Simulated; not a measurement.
All-electron atom: Rg I in [Rn] 5f14 6d10 7s1 (a chosen configuration; the ground configuration is not known). Calculated with a radial shooting solver on a logarithmic mesh with Libxc functionals: scalar-relativistic Kohn-Sham, exchange-only B88, spin-polarised, spherical densities, point nucleus; open shells are filled with parallel spins first (spin-orbit coupling, left out, can overturn this in heavy ions).

X-ray form factor f0, the Fourier transform of the density (f0(0) = 111):

sin(theta)/lambda (1/angstrom)  f0 (electrons)
0.05                                   109.586
0.1                                    105.834
0.15                                   100.777
0.2                                     95.307
0.25                                    89.932
0.3                                     84.870
0.4                                     75.872
0.5                                     68.269
0.6                                     61.826
0.8                                     51.628
1                                       44.109
1.25                                    37.306
1.5                                     32.254
2                                       24.470

Run time: the calculation behind this took 0.51 s (wall time) on one thread (processor not recorded).
